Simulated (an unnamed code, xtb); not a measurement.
One start relaxed at several levels (xtb for GFN2-xTB, else the unnamed code in def2-TZVP; the unnamed code runs unrestricted): C5H11Si (intended: SMILES [CH]=C[Si](C)(C)C), all coordinates scaled by 1.25.

```xyz
17

C     -3.4037    -0.1499    -0.7447
C     -2.2090     0.7619    -0.1719
Si     0.1150     0.1050     0.0734
C      1.0235     1.2945     1.9310
C      0.2523    -2.2449     0.4333
C      1.2461     0.7021    -1.9406
H     -3.5080    -1.4059    -1.1870
H     -2.4362     2.0407     0.2138
H      2.3794     1.3356     1.8687
H      0.6850     0.7072     3.1075
H      0.5795     2.5760     1.9719
H     -0.3827    -2.6072     1.5770
H     -0.3206    -2.9306    -0.5878
H      1.5429    -2.6572     0.5299
H      1.0314     2.0029    -2.2651
H      2.5880     0.5234    -1.8260
H      0.8171    -0.0537    -2.9832
```
Charge 0, spin multiplicity 2.

Bonds are judged by distance (1.2 times the sum of covalent radii, 1.32 for bridging hydrogen, 1.5 where pieces are held stiffly; atoms across a flat four-ring of two O, N, S or halogen bridges, and doubly bridged s-block atoms, are not joined).

The multiplicity alone is fixed; the levels may sit in different spatial states.

```json
[
 {"level": "GFN2-xTB", "first stationary point": "minimum", "lowering from it (kcal/mol)": "0.0", "final structure": "same bonds", "point group": "Cs", "C–C bonds (Å)": "1.287", "C–Si bonds (Å)": "1.904 to 1.940", "C–H bonds (Å)": "1.069 to 1.086", "lowest mode (cm⁻¹)": "37", "rough cost (core-s, shared machine)": "-"},
 {"level": "PBE", "first stationary point": "minimum", "lowering from it (kcal/mol)": "0.0", "final structure": "same bonds", "point group": "Cs", "C–C bonds (Å)": "1.310", "C–Si bonds (Å)": "1.883 to 1.901", "C–H bonds (Å)": "1.090 to 1.102", "lowest mode (cm⁻¹)": "64", "rough cost (core-s, shared machine)": "1000"},
 {"level": "PBE0", "first stationary point": "minimum", "lowering from it (kcal/mol)": "0.0", "final structure": "same bonds", "point group": "Cs", "C–C bonds (Å)": "1.303", "C–Si bonds (Å)": "1.872 to 1.887", "C–H bonds (Å)": "1.083 to 1.094", "lowest mode (cm⁻¹)": "69", "rough cost (core-s, shared machine)": "2000"}
]
```

GFN2-xTB: Another start of this set ends 23.1 kcal/mol lower at this level (bonds 4 C–C, 10 C–H, 1 C–Si, 1 H–Si; C1).
GFN2-xTB: This xTB method has no spin polarisation; the multiplicity only sets the occupations.
PBE, PBE0: At the end point <S²> = 0.76.
